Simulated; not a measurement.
Results of a calculation; reference values are marked as such.
Isoelectronic series with 50 electrons, each ion in its NIST ground configuration. Level of theory: scalar-relativistic Kohn-Sham, PBEsol, spin-polarised, spherical densities, point nucleus; open shells are filled with parallel spins first (spin-orbit coupling, left out, can overturn this in heavy ions) (a radial shooting solver on a logarithmic mesh with Libxc functionals). Total energies (hartree) and mean radii <r> (bohr) (* marks an orbital that is empty in some or all of the ions):

ion,configuration,E (hartree),5s up*,4f down*,4f up,4d down,4d up
Hf22+,[Kr] 4d10 4f4,-14877.4554,0.8628,0.4885,0.4867,0.4893,0.4884
Ir27+,[Kr] 4d10 4f4,-17484.9820,0.7573,0.4230,0.4217,0.4353,0.4345
Pb32+,[Kr] 4d10 4f4,-20348.3951,0.6739,0.3743,0.3733,0.3922,0.3915
Fr37+,[Kr] 4d10 4f4,-23483.1281,0.6058,0.3363,0.3355,0.3568,0.3562
U42+,[Kr] 4d10 4f4,-26908.2660,0.5490,0.3057,0.3051,0.3272,0.3267
Bk47+,[Kr] 4d10 4f4,-30647.8548,0.5005,0.2804,0.2799,0.3021,0.3017
No52+,[Kr] 4d10 4f4,-34732.9750,0.4584,0.2591,0.2586,0.2805,0.2801

Timing: 7 timed runs behind this took 0.31 to 0.33 s of wall time each (median 0.32 s), on one thread (processor not recorded).
